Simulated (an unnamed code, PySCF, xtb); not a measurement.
Gas-phase reaction 2 R1 → P1, each structure at its B3LYP-D3(BJ)/def2-TZVP stationary point, reached from a drawn start (curvature not checked).
P1, Cl4 (SMILES ClCl.ClCl) (charge 0, multiplicity 1):
```xyz
4

Cl    -2.227     0.000    -1.007
Cl    -2.227     0.000     1.007
Cl     1.219     0.000     0.000
Cl     3.234     0.000     0.000
```
R1: Cl2 (SMILES ClCl), charge 0, multiplicity 1.

P less R. No zero-point or thermal terms. One arrangement of each flexible species, with no search for the lowest. No counterpoise correction.

Run with the unnamed code (Gaussian basis) for Hartree–Fock, density functionals and correlated methods; PySCF for the D3/D4 terms; xtb for the GFN methods. No computed number here is a measurement.

Q: One of these levels gives 0.52 kcal/mol for the reaction energy. Which?
A) BLYP/def2-TZVPPD
B) PBE-D3(BJ)/def2-TZVPPD
C) GFN2-xTB

A: A, BLYP/def2-TZVPPD. The others give -1.07 (GFN2-xTB), -1.44 (PBE-D3(BJ)/def2-TZVPPD)

The unnamed code is a first-principles code.
